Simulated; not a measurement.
Reactions of `CB(S)CCl`.

Computed with an electronic-structure code on PBE0-D4/def2-TZVP structures; ΔE is electronic, products minus reactants. CBS: MP2 limit from def2 TZ/QZ plus the TZ coupled-cluster correction, frozen cores. This one scheme is used for every species, atoms too. No spin–orbit coupling; open shells (•) take unrestricted orbitals. Spin–orbit coupling would lower the free atoms: a little for B, C, Cl, S. One conformer a species, not always the lowest.

Task: Order these by ΔE at CCSD(T)/CBS, lowest first. (Best estimate.)
A. `CB(S)CCl` → B• + 2 C• + Cl• + 6 H• + S•
B. `CB(S)CCl` + `N[SiH](F)C[SiH3]` → `CB(S)C[SiH3]` + `N[SiH](F)CCl`
C. `CB(S)CCl` + diethyl ether → `CB(C)S` + `CCOCCCl`
D. `CB(S)CCl` + H₂O → `CB(O)S` + `CCl`
E. `CB(S)CCl` + BH₃ → `BB(C)CCl` + H₂S
F. `CB(S)CCl` → `CCB(S)Cl`
G. `CB(S)CCl` + `C[O][AlH2]` → `[AlH2][O]CCCl` + `CBS`
H. `CB(S)CCl` + `COC(C)C` → `CB(C)CCl` + `COC(C)S`

Result: D (-1.11 eV), F (-0.97 eV), C (-0.04 eV), B (+0.11 eV), G (+0.28 eV), H (+0.94 eV), E (+1.05 eV), A (+41.80 eV).

Largest T1 diagnostic: 0.014, for B•.

Wall times of runs on species here: PBE0-D4/def2-TZVP vibrational analysis (15 runs), 0.8 s to 3.2 min each. They ran on 2 to 4 threads of various AMD EPYC, Arm Neoverse and Intel Xeon processors (where recorded), plus one NVIDIA H100 GPU for one of the runs. Some shared hosts and GPUs; development build.
